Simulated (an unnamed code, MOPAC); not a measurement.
System: CsCl, net charge 0, singlet state. SMILES: [Cl-].[Cs+]
Geometry from a B3LYP-D3(BJ)/def2-TZVP (unnamed code) optimisation:
```
Cl
Cs 1 2.9596
```

Unscaled harmonic wavenumbers (cm⁻¹) in rising order, each level at its own minimum reached from this structure; the order of modes can differ between levels, and a negative number is imaginary. B3LYP-D3(BJ)/def2-TZVP (unnamed code): 207.

PM6 (MOPAC): 239. Zero-point energy 0.3 against 0.3 kcal/mol.

PM7 (MOPAC): 193. Zero-point energy 0.3 against 0.3 kcal/mol.
